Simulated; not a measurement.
Species: the thorium ion Th+. Configuration: [Rn] 5f1 6d1 6f1 (not the ground configuration). All-electron calculation, Dirac Kohn-Sham, BLYP, spin-unpolarised, spherical densities, finite nucleus; open shells fill j = l - 1/2 first; Fermi nuclear charge, rms radius 5.7848 fm. Program: a radial shooting solver on a logarithmic mesh with Libxc functionals.

Radial electron density D(r) = 4 pi r^2 rho(r):

```
   r/bohr * D(r) (the largest magnitude, 171, reaches the edge; | marks zero)
 0.001109 |       *
 0.001564 |           *
 0.002206 |                 *
 0.003112 |                        *
 0.004389 |                                *
 0.006192 |                                        *
 0.008734 |                                           *
  0.01232 |                                          *
  0.01738 |                                      *
  0.02432 |                                         *
   0.0343 |                                                   *
  0.04838 |                                                      *
  0.06825 |                                             *
  0.09627 |                                                *
   0.1358 |                                                   *
   0.1916 |                                  *
   0.2702 |                                    *
   0.3811 |                              *
   0.5376 |             *
   0.7584 |          *
     1.07 |     *
    1.509 |  *
    2.129 | *
    3.002 *
    4.235 *
    5.974 *
    8.427 *
    11.89 *
    16.77 *
    23.65 *
```

D(r) has 5 maxima, at r = 0.00916, 0.0436, 0.121, 0.302, 7.66 bohr, and minima at 0.0187, 0.0770, 0.216, 5.74 bohr, inside which lie 2.07, 10.96, 30.14, 88.13 electrons.

The run behind this took 0.22 s of wall time on one thread (processor not recorded).
